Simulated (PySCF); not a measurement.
Isomers of [C8H10P]- (charge -1), one GFN2-xTB conformer each. Single-point energies are computed at PBE0/pcSseg-1 (PySCF, gas phase, no added dispersion term), electronic only.

Task: Rank them by PBE0/pcSseg-1 energy, lowest first (kcal/mol).
A. `[CH3:1][P-:2][c:3]1[cH:4][cH:5][cH:6][cH:7][c:8]1[CH3:9]` (charge -1) with C1–P2–C3–C4 0°
B. `[CH2:1]=[CH:2][c:3]1[cH:4][p-:5][cH:6][c:7]1[CH2:8][CH3:9]` (charge -1) with C1–C2–C3–C4 -5°, C6–C7–C8–C9 99°
C. `[CH2:1]=[CH:2][c:3]1[c:4]([CH3:5])[cH:6][p-:7][c:8]1[CH3:9]` (charge -1) with C1–C2–C3–C4 5°
D. `[CH2:1]=[CH:2][c:3]1[p-:4][c:5]([CH3:6])[cH:7][c:8]1[CH3:9]` (charge -1) with C1–C2–C3–P4 0°
E. `[CH3:1][P-:2][CH2:3][c:4]1[cH:5][cH:6][cH:7][cH:8][cH:9]1` (charge -1) with C1–P2–C3–C4 180°, P2–C3–C4–C5 89°
F. `[CH2:1]=[CH:2][c:3]1[cH:4][p-:5][c:6]([CH2:7][CH3:8])[cH:9]1` (charge -1) with C1–C2–C3–C4 180°, P5–C6–C7–C8 96°
G. `[CH2:1]=[CH:2][c:3]1[cH:4][c:5]([CH2:6][CH3:7])[cH:8][p-:9]1` (charge -1) with C1–C2–C3–C4 180°, C4–C5–C6–C7 89°

Result: A (0.0), F (5.3), G (6.0), D (6.2), B (6.3), C (6.4), E (16.3).

Neighbours under 5.0 kcal/mol apart (C=Cc1c[p-]c(CC)c1 and C=Cc1cc(CC)c[p-]1; C=Cc1cc(CC)c[p-]1 and C=Cc1[p-]c(C)cc1C; C=Cc1[p-]c(C)cc1C and C=Cc1c[p-]cc1CC; C=Cc1c[p-]cc1CC and C=Cc1c(C)c[p-]c1C) can change places with a better method, another conformer or zero-point energy. GFN2-xTB itself gives, in the same order: 0.0, 6.3, 6.4, 5.7, 5.8, 6.2, 13.6. Both levels put the same isomer lowest; measured from each level's own lowest isomer, the values differ by up to 2.7 kcal/mol (C[P-]Cc1ccccc1: 13.6 against 16.3).

Timing: 7 timed runs behind this (PBE0/pcSseg-1 NMR shielding; inputs of 19 atoms) needed 42 s to 2.4 min of wall time each (median 55 s), on one thread of various Arm Neoverse and Intel Xeon processors (where recorded). Some hosts were shared with other jobs.
